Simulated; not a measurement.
Values are calculated unless marked as measured or tabulated.
Gd4+, 60 electrons, occupied as [Xe] 4f6. Code: a radial shooting solver on a logarithmic mesh with Libxc functionals. Model: scalar-relativistic Kohn-Sham, PBE, spin-polarised, spherical densities, finite nucleus; open shells are filled with parallel spins first (spin-orbit coupling, left out, can overturn this in heavy ions); Fermi nuclear charge, rms radius 5.1569 fm.

Normalised radial functions P(r) = r R(r), r in bohr:

r           5s up    5d up
0.001048   0.0474   0.0000
0.001211   0.0532   0.0000
0.001387   0.0592   0.0000
0.001602   0.0662   0.0000
0.00185    0.0739   0.0000
0.002136   0.0822   0.0000
0.002467   0.0911   0.0000
0.002849   0.1006   0.0001
0.003265   0.1100   0.0001
0.00377    0.1203   0.0001
0.004354   0.1306   0.0002
0.005029   0.1408   0.0002
0.005807   0.1503   0.0004
0.006707   0.1587   0.0005
0.007684   0.1648   0.0008
0.008874   0.1688   0.0011
0.01025    0.1691   0.0017
0.01184    0.1647   0.0025
0.01367    0.1543   0.0036
0.01579    0.1368   0.0052
0.01823    0.1109   0.0075
0.02089    0.0783   0.0106
0.02412    0.0349   0.0151
0.02786   -0.0169   0.0214
0.03217   -0.0749   0.0299
0.03716   -0.1355   0.0412
0.04291   -0.1929   0.0560
0.04916   -0.2374   0.0737
0.05678   -0.2658   0.0967
0.06557   -0.2657   0.1239
0.07573   -0.2294   0.1546
0.08746   -0.1532   0.1870
0.101     -0.0403   0.2177
0.1157     0.0888   0.2409
0.1336     0.2280   0.2535
0.1543     0.3399   0.2470
0.1782     0.3912   0.2149
0.2058     0.3551   0.1530
0.2377     0.2219   0.0615
0.2724     0.0216  -0.0461
0.3145    -0.2266  -0.1694
0.3633    -0.4468  -0.2826
0.4195    -0.5683  -0.3625
0.4845    -0.5384  -0.3872
0.5595    -0.3440  -0.3430
0.6462    -0.0200  -0.2281
0.7404     0.3395  -0.0650
0.855      0.6934   0.1441
0.9875     0.9454   0.3627
1.14       1.0523   0.5608
1.317      1.0115   0.7118
1.521      0.8566   0.7962
1.743      0.6552   0.8073
2.012      0.4379   0.7508
2.324      0.2576   0.6409
2.684      0.1321   0.5009
3.1        0.0580   0.3543
3.58       0.0213   0.2231
4.102      0.0069   0.1277
4.737      0.0017   0.0614
5.471      0.0003   0.0250
6.318      0.0000   0.0084

5s up: eigenvalue -92.229 eV, 4 radial nodes at r = 0.0266, 0.106, 0.276, 0.651 bohr, <r> = 1.29 bohr, 90 % of the charge inside 1.84 bohr. 5d up (empty): eigenvalue -37.770 eV, 2 radial nodes at r = 0.258, 0.776 bohr, <r> = 1.93 bohr, 90 % of the charge inside 2.86 bohr.

Cost: the run behind this needed 0.35 s on one thread (processor not recorded).
